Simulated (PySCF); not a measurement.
One formula, C4H11NSi, several structures.

PySCF, wB97X-D/def2-SVPD, density fitting, gas phase; each molecule at its own PBE0-D3(BJ)/def2-SVP geometry, one conformer. Singlet excitations by full TDDFT with frozen cores and triplets by Tamm–Dancoff TDDFT. 

Torsions of the conformers computed, which needn't be the lowest (atom-mapped SMILES):
- `[NH2:1][SiH2:2][CH:3]1[CH2:4][CH2:5][CH2:6]1`: N1–Si2–C3–C4 -163°, H–N1–Si2–C3 161°, H–N1–Si2–C3 -60°
- `[CH2:1]=[CH:2][CH2:3][N:4]([CH3:5])[SiH3:6]`: C1–C2–C3–N4 12°, C2–C3–N4–C5 79°
- `[CH3:1][NH:2][SiH2:3][CH:4]1[CH2:5][CH2:6]1`: C1–N2–Si3–C4 164°, N2–Si3–C4–C5 90°
- `[CH3:1][NH:2][C@@H:3]1[CH2:4][CH2:5][SiH2:6]1`: C1–N2–C3–C4 178°
- `[CH3:1][NH:2][Si@@H:3]1[CH2:4][C@H:5]1[CH3:6]`: C1–N2–Si3–C4 -69°

The conformers of `C[C@@H]1CCN[SiH2]1`, `CN1CCC[SiH2]1`, `C[Si@H]1CCCN1` and `C[C@H]1CC[SiH2]N1` aren't listed.

Reference: `C[C@@H]1CCN[SiH2]1`, with HOMO energy -8.41 eV, LUMO energy 2.22 eV, lowest singlet excitation 6.03 eV, lowest triplet excitation 5.80 eV and mean polarisability 80.4 au.

Changes against it:

```
                molecule  Δ electronic energy (kcal/mol)  Δ HOMO energy (eV)  Δ LUMO energy (eV)  Δ lowest singlet excitation (eV)  Δ lowest triplet excitation (eV)  Δ mean polarisability (au)
          C=CCN(C)[SiH3]                           +33.7               +0.10               -0.25                             -0.19                             -1.30                        +4.4
           CN[SiH2]C1CC1                           +21.1               -0.09               +0.06                             +0.16                             +0.20                        +1.5
      CN[C@@H]1CC[SiH2]1                           +35.3               +0.22               -0.12                             +0.01                             +0.05                        +2.5
[H][Si]([H])([H])N1CCCC1                           +11.3               +0.41               -0.09                             -0.27                             -0.16                        +1.0
       C[C@H]1CC[SiH2]N1                            -3.6               +0.01               -0.02                             +0.05                             +0.06                        +0.4
      CN[Si@@H]1C[C@H]1C                           +27.1               +0.16               -0.01                             +0.19                             -0.51                        +3.9
```

Rows whose labels were lost:

```
row  Δ electronic energy (kcal/mol)  Δ HOMO energy (eV)  Δ LUMO energy (eV)  Δ lowest singlet excitation (eV)  Δ lowest triplet excitation (eV)  Δ mean polarisability (au)
  P                            +5.2               +0.44               +0.03                             -0.26                             -0.18                        +0.8
  Q                           -10.9               +0.11               +0.07                             +0.17                             +0.22                        -0.6
  R                           +12.2               -0.73               -0.16                             +0.50                             +0.47                        -0.1
```

Q: Which row belongs to which of `CN1CCC[SiH2]1`, `N[SiH2]C1CCC1` and `C[Si@H]1CCCN1`?

A: P = `CN1CCC[SiH2]1`, Q = `C[Si@H]1CCCN1` and R = `N[SiH2]C1CCC1`. P and Q are told apart most clearly by the electronic energy (+5.2 against -10.9 kcal/mol); P and R are told apart most clearly by the HOMO energy (+0.44 against -0.73 eV); Q and R are told apart most clearly by the electronic energy (-10.9 against +12.2 kcal/mol).

Q: Which row has the smallest HOMO–LUMO gap and which the largest, and does the HOMO or the LUMO shift more there?

A: Smallest, counted from the reference: `[H][Si]([H])([H])N1CCCC1`, -0.50 eV (HOMO +0.41, LUMO -0.09), the larger shift being that of the HOMO. Largest: R, +0.57 eV (HOMO -0.73, LUMO -0.16), the larger shift being that of the HOMO.

Q: Fit a straight line for the change of the electronic energy against that of the mean polarisability over the labelled rows, and test it on P, Q and R.

A: Over the 6 labelled rows the slope is 7.61 kcal/mol/au, the intercept +3.4 kcal/mol, r = 0.82 and the standard error 9.4 kcal/mol. P: predicted +9.5, computed +5.2 kcal/mol; Q: predicted -1.1, computed -10.9 kcal/mol; R: predicted +2.7, computed +12.2 kcal/mol. The mean miss is 7.9 kcal/mol, against 19 kcal/mol for guessing the labelled rows' mean: the line carries over to these rows.

wB97X-D is run here without its empirical dispersion term; that term would change no orbital, density or response property at a fixed geometry.

Timing: 10 timed runs behind this (TDDFT wB97X-D/def2-SVPD; inputs of 17 atoms) took 39 s to 2.8 min of wall time each (median 96 s), on one thread of various AMD EPYC and Intel Xeon processors (where recorded). Some hosts were shared, so the times are rough.
